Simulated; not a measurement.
Species: Cf50+. Configuration: [Kr] 4d10 4f2.

All-electron calculation, Dirac Kohn-Sham, BLYP, spin-unpolarised, spherical densities, finite nucleus; open shells fill j = l - 1/2 first; Fermi nuclear charge, rms radius 5.84 fm (estimated from 0.836 A^(1/3) + 0.57 fm). Program: a radial shooting solver on a logarithmic mesh with Libxc functionals.

Energy parts (eV):
| part | energy |
|---|---|
| total | -854059.56 |
| kinetic | 1095540.48 |
| electron-nucleus | -2125052.42 |
| Hartree | 187449.77 |
| exchange-correlation | -11997.39 |

Orbitals (lengths in bohr, moments of r in powers of bohr; <r^-3> diverges for s and p1/2; r(90%) holds 90 % of the orbital's charge):
| orbital | occ. | eigenvalue (eV) | r(90%) | <r^-3> | <r^4> |
|---|---|---|---|---|---|
| 1s1/2 | 2 | -137514.0 | 0.0231 | - | 1.392e-07 |
| 2s1/2 | 2 | -28252.50 | 0.0814 | - | 0.00001823 |
| 2p1/2 | 2 | -27420.93 | 0.0700 | - | 0.00001017 |
| 2p3/2 | 4 | -22152.97 | 0.0847 | 44590 | 0.00002154 |
| 3s1/2 | 2 | -9014.304 | 0.196 | - | 0.0006292 |
| 3p1/2 | 2 | -8632.063 | 0.188 | - | 0.0005245 |
| 3p3/2 | 4 | -7380.477 | 0.215 | 11590 | 0.0008894 |
| 3d3/2 | 4 | -6783.087 | 0.191 | 2068 | 0.0005494 |
| 3d5/2 | 6 | -6538.251 | 0.198 | 1532 | 0.0006354 |
| 4s1/2 | 2 | -3898.326 | 0.391 | - | 0.01014 |
| 4p1/2 | 2 | -3723.664 | 0.389 | - | 0.009826 |
| 4p3/2 | 4 | -3334.259 | 0.430 | 3739 | 0.01482 |
| 4d3/2 | 4 | -3063.525 | 0.422 | 661.7 | 0.01349 |
| 4d5/2 | 6 | -2988.318 | 0.433 | 480.6 | 0.01496 |
| 4f5/2 | 2 | -2660.352 | 0.401 | 132.4 | 0.01067 |
| 4f7/2 | 0 | -2637.103 | 0.406 | 123.6 | 0.01116 |

The highest occupied level is 4f5/2 at -2660.4 eV. The electron density at the nucleus is 1.026e+07 e/bohr^3. Summed over all electrons, <r^2> = 2.282 bohr^2, which gives a Langevin (diamagnetic) susceptibility term of -1.81 x 10^-6 cm^3/mol.

Run time: the run behind this took 0.1 s on one thread (processor not recorded).
